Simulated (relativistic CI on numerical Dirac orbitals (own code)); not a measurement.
Level scheme of Po⁷³⁺

Calculated at this level of theory: Dirac-Coulomb-Breit CI, orbitals from a KLI potential per configuration, model QED, unscaled Slater integrals (own radial code, finite nucleus).

Configuration list (outside the closed core [Ne]): 3s, 3p, 3d, 4s, 4p, 4d, 4f, 5s, 5p, 5d, 5f, 5g, 6s, 6p, 6d. Levels of other configurations are missing.

The lowest level is 3s 2S_1/2, with 100 % of that term; Hund's rules for 3s give 2S with J = 1/2, in agreement.

| No. | Configuration | Term | J | E (Ry) | % | Next component (%) |
| --- | --- | --- | --- | --- | --- | --- |
| 1 | 3s | 2S | 1/2 | 0.000 | 100 |  |
| 2 | 3p | 2P° | 1/2 | 14.426 | 100 |  |
| 3 | 3p | 2P° | 3/2 | 64.917 | 100 |  |
| 4 | 3d | 2D | 3/2 | 80.968 | 100 |  |
| 5 | 3d | 2D | 5/2 | 92.137 | 100 |  |
| 6 | 4s | 2S | 1/2 | 326.572 | 100 |  |
| 7 | 4p | 2P° | 1/2 | 332.503 | 100 |  |
| 8 | 4p | 2P° | 3/2 | 353.188 | 100 |  |
| 9 | 4d | 2D | 3/2 | 359.273 | 100 |  |
| 10 | 4d | 2D | 5/2 | 364.097 | 100 |  |
| 11 | 4f | 2F° | 5/2 | 367.206 | 100 |  |
| 12 | 4f | 2F° | 7/2 | 369.338 | 100 |  |
| 13 | 5s | 2S | 1/2 | 471.461 | 100 |  |
| 14 | 5p | 2P° | 1/2 | 474.427 | 100 |  |
| 15 | 5p | 2P° | 3/2 | 484.819 | 100 |  |
| 16 | 5d | 2D | 3/2 | 487.793 | 100 |  |
| 17 | 5d | 2D | 5/2 | 490.279 | 100 |  |
| 18 | 5f | 2F° | 5/2 | 491.824 | 100 |  |
| 19 | 5f | 2F° | 7/2 | 492.921 | 100 |  |
| 20 | 5g | 2G | 7/2 | 493.132 | 100 |  |
| 21 | 5g | 2G | 9/2 | 493.781 | 100 |  |
| 22 | 6s | 2S | 1/2 | 548.029 | 100 |  |
| 23 | 6p | 2P° | 1/2 | 549.714 | 100 |  |
| 24 | 6p | 2P° | 3/2 | 555.647 | 100 |  |
| 25 | 6d | 2D | 3/2 | 557.325 | 100 |  |
| 26 | 6d | 2D | 5/2 | 558.765 | 100 |  |

Energies count from the lowest computed level; ° marks odd parity.

The mean weight of the leading LS term, summed over parents, in these 26 levels is 100 %, and that of the leading jj configuration (from the same eigenvectors) 100 %.

At this charge energies of transitions that change n are usually good to better than 1 %, and those within a shell (Δn = 0) to a few per cent.

Timing: the calculation behind this took 0.7 s on one thread (processor not recorded).
